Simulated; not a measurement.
Q: These are the eigenvalues of the occupied orbitals of an atom or ion with whole-number occupations (eV). Calculated with a radial shooting solver on a logarithmic mesh with Libxc functionals: scalar-relativistic Kohn-Sham, LB94 model potential, spin-polarised, spherical densities, finite nucleus; Fermi nuclear charge, rms radius of each element as measured or else 0.836 A^(1/3) + 0.57 fm.

1s down: -115886.5
1s up: -115886.2
2s up: -23756.81
2s down: -23755.03
2p up: -20267.93
2p down: -20266.60
3s up: -7890.644
3s down: -7889.309
3p up: -6912.611
3p down: -6911.473
3d up: -6068.845
3d down: -6065.503
4s up: -3629.697
4s down: -3621.574
4p up: -3274.571
4p down: -3265.714
4d up: -2941.579

Which element is it, and in what charge state? The configuration may be excited. Open shells, if any, are filled with parallel spins first.

A: Z = 91, protactinium, charge +51: Pa51+ in [Kr] 4d4. The list shows which subshells hold electrons but not how many an open one holds; the 1s level, -4258.7 hartree, gives Z - s = 92.3 by -(Z - s)^2/2, which with screening and relativity narrows Z to a few neighbours, and the depths of the outer levels then fix element, charge and occupations together.

Run time: the run behind this took 0.19 s on one thread (processor not recorded).
